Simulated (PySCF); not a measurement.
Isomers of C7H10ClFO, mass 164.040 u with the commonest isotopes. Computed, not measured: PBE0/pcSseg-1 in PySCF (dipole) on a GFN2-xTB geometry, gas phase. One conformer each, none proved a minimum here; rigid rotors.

Question: Order these by rotational constant C, smallest first.
A. `[CH2:1]=[CH:2][C@@:3]([CH3:4])([C:5](=[O:6])[Cl:7])[C@@H:8]([CH3:9])[F:10]` with C1–C2–C3–C4 25°, C2–C3–C5–O6 137°, C2–C3–C8–C9 -54°
B. `[CH3:1][C:2]([CH3:3])([CH3:4])/[C:5](=[CH:6]\[F:7])[C:8](=[O:9])[Cl:10]` with C2–C5–C8–O9 33°
C. `[CH3:1][C:2]([CH3:3])([CH3:4])/[C:5]([Cl:6])=[CH:7]\[C:8](=[O:9])[F:10]` with C5–C7–C8–O9 -1°
D. `[CH3:1][C@@H:2]1[CH2:3][CH2:4][C@@:5]([F:6])([C:7](=[O:8])[Cl:9])[CH2:10]1` with C4–C5–C7–O8 33°, C1–C2–C3–C4 -164°, C2–C3–C4–C5 34°, C3–C4–C5–F6 106°, C4–C5–C10–C2 -13°

Answer: C (617.8 MHz), B (667.9 MHz), D (687.5 MHz), A (744.9 MHz).

Question: Order these by dipole moment, largest first.
A. `[CH2:1]=[CH:2][C@@:3]([CH3:4])([C:5](=[O:6])[Cl:7])[C@@H:8]([CH3:9])[F:10]` with C1–C2–C3–C4 25°, C2–C3–C5–O6 137°, C2–C3–C8–C9 -54°
B. `[CH3:1][C@@H:2]1[CH2:3][CH2:4][C@@H:5]([C:6](=[O:7])[Cl:8])[C@H:9]1[F:10]` with C4–C5–C6–O7 26°, C1–C2–C3–C4 -164°, C2–C3–C4–C5 29°, C3–C4–C5–C6 -123°, C4–C5–C9–F10 -143°
C. `[CH3:1][C:2]([CH3:3])([CH3:4])/[C:5](=[CH:6]\[F:7])[C:8](=[O:9])[Cl:10]` with C2–C5–C8–O9 33°
D. `[CH3:1][C@@H:2]1[C@@H:3]([F:4])[CH2:5][C@:6]1([CH3:7])[C:8](=[O:9])[Cl:10]` with C5–C6–C8–O9 -6°, C1–C2–C3–F4 109°, C2–C3–C5–C6 10°, C3–C5–C6–C7 -128°, C1–C2–C6–C5 131°
E. `[CH3:1][C@@H:2]1[CH2:3][CH2:4][C@@:5]([F:6])([C:7](=[O:8])[Cl:9])[CH2:10]1` with C4–C5–C7–O8 33°, C1–C2–C3–C4 -164°, C2–C3–C4–C5 34°, C3–C4–C5–F6 106°, C4–C5–C10–C2 -13°

Answer: B (4.05 D), E (3.00 D), C (2.14 D), D (1.79 D), A (1.45 D).

Question: Order these by rotational constant B, largest first.
A. `[CH3:1][C:2]([CH3:3])([CH3:4])/[C:5]([Cl:6])=[CH:7]\[C:8](=[O:9])[F:10]` with C5–C7–C8–O9 -1°
B. `[CH3:1][C@@H:2]1[C@@H:3]([F:4])[CH2:5][C@:6]1([CH3:7])[C:8](=[O:9])[Cl:10]` with C5–C6–C8–O9 -6°, C1–C2–C3–F4 109°, C2–C3–C5–C6 10°, C3–C5–C6–C7 -128°, C1–C2–C6–C5 131°
C. `[CH3:1][C@@H:2]1[CH2:3][CH2:4][C@@:5]([F:6])([C:7](=[O:8])[Cl:9])[CH2:10]1` with C4–C5–C7–O8 33°, C1–C2–C3–C4 -164°, C2–C3–C4–C5 34°, C3–C4–C5–F6 106°, C4–C5–C10–C2 -13°
D. `[CH2:1]=[CH:2][C@@:3]([CH3:4])([C:5](=[O:6])[Cl:7])[C@@H:8]([CH3:9])[F:10]` with C1–C2–C3–C4 25°, C2–C3–C5–O6 137°, C2–C3–C8–C9 -54°
E. `[CH3:1][C@@H:2]1[CH2:3][CH2:4][C@@H:5]([C:6](=[O:7])[Cl:8])[C@H:9]1[F:10]` with C4–C5–C6–O7 26°, C1–C2–C3–C4 -164°, C2–C3–C4–C5 29°, C3–C4–C5–C6 -123°, C4–C5–C9–F10 -143°

Answer: D (917.0 MHz), A (841.4 MHz), E (777.1 MHz), B (759.0 MHz), C (691.6 MHz).

```tsv
SMILES	point group	Ia (u·Å²)	Ib (u·Å²)	Ic (u·Å²)	κ	μa (D)	μb (D)	μc (D)
C[C@@H]1CC[C@@](F)(C(=O)Cl)C1	C1	238.64	730.69	735.07	-0.99	2.98	0.17	0.34
C=C[C@@](C)(C(=O)Cl)[C@@H](C)F	C1	323.03	551.15	678.45	-0.58	0.87	1.15	0.17
CC(C)(C)/C(=C\F)C(=O)Cl	C1	344.21	560.46	756.67	-0.42	1.83	1.04	0.36
CC(C)(C)/C(Cl)=C\C(=O)F	Cs	328.71	600.67	818.07	-0.51	2.92	0.09	0.00
C[C@@H]1[C@@H](F)C[C@]1(C)C(=O)Cl	C1	257.20	665.89	689.03	-0.96	0.43	0.01	1.74
C[C@@H]1CC[C@@H](C(=O)Cl)[C@H]1F	C1	244.73	650.33	769.30	-0.83	3.08	1.15	2.35
```

Time and hardware: 6 timed runs behind this (PBE0/pcSseg-1 NMR shielding; inputs of 20 atoms) took 35 s to 3 min of wall time each (median 55 s), on one thread of Arm Neoverse V1 or Intel Xeon Platinum 8488C (where recorded). Some hosts were shared with other jobs.
